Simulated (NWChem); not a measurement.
Molecule: BH2OClF2; SMILES of its parts FB(F)Cl.O

```xyz
7

B      0.2426     0.2309     0.0031
F      0.7096     0.7662     1.1670
F      0.7524     0.7712    -1.1396
Cl    -0.0607    -1.5452    -0.0038
O     -1.3824     0.9699    -0.0286
H     -1.3193     1.6071    -0.7718
H     -1.3963     1.5174     0.7851
```
Atoms are numbered in this order, from 1.

Computed with NWChem. Pople sets run with spherical d functions. Coordinates come from a PBE-D3(BJ)/def2-SVP optimisation. Static field.

```json
[
 {"level": "Hartree-Fock/6-31G*", "basis functions": "78", "isotropic polarisability (bohr³)": "23.5", "anisotropy (bohr³)": "10.2", "relative time": "1"},
 {"level": "Hartree-Fock/6-31+G*", "basis functions": "98", "isotropic polarisability (bohr³)": "28.6", "anisotropy (bohr³)": "8.8", "relative time": "3"},
 {"level": "Hartree-Fock/def2-SVP", "basis functions": "84", "isotropic polarisability (bohr³)": "22.7", "anisotropy (bohr³)": "7.9", "relative time": "1"},
 {"level": "Hartree-Fock/def2-SVPD", "basis functions": "132", "isotropic polarisability (bohr³)": "33.7", "anisotropy (bohr³)": "6.7", "relative time": "4"},
 {"level": "Hartree-Fock/def2-TZVP", "basis functions": "173", "isotropic polarisability (bohr³)": "30.1", "anisotropy (bohr³)": "7.7", "relative time": "10"},
 {"level": "Hartree-Fock/aug-cc-pVDZ", "basis functions": "137", "isotropic polarisability (bohr³)": "33.6", "anisotropy (bohr³)": "7.3", "relative time": "10"}
]
```

The last column is a rough cost ratio, cheapest run = 1.
